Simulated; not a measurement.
Final energies of [GaH2]+ ([GaH2+]) in kcal/mol relative to the state "singlet", each level at its own relaxed geometry (unnamed code in def2-TZVP; correlated levels with the program's default frozen cores; open shells unrestricted; singlets unrestricted at PBE, unrestricted at r2SCAN, unrestricted at B3LYP (VWN5), unrestricted at PBE0, unrestricted at CCSD(T)). An optimiser finds the nearest stationary point, so a lower structure may exist.

The multiplicity alone is fixed; the levels may sit in different spatial states of the open shells.

CCSD(T) started from a stationary point reached with PBE0/def2-TZVP, and so inherits that basin.

The structure taken as zero, at frozen-core CCSD(T)/def2-TZVP:

```xyz
3

Ga     0.0000     0.0000     0.0001
H      0.2662    -1.5006     0.1046
H     -0.2662     1.5006    -0.1047
```
Charge +1, spin multiplicity 1.

```json
[
 {"state": "triplet", "ends at CCSD(T) as": "bonds of the start, bent, 72°, with the ligands H···H only 2.07 Å apart (C2v)", "PBE": "66.5", "r2SCAN": "64.4", "B3LYP (VWN5)": "67.8", "PBE0": "67.8", "CCSD(T)": "71.8"},
 {"state": "singlet", "ends at CCSD(T) as": "bonds of the start, linear (D∞h)", "PBE": "0.0", "r2SCAN": "0.0", "B3LYP (VWN5)": "0.0", "PBE0": "0.0", "CCSD(T)": "0.0"}
]
```
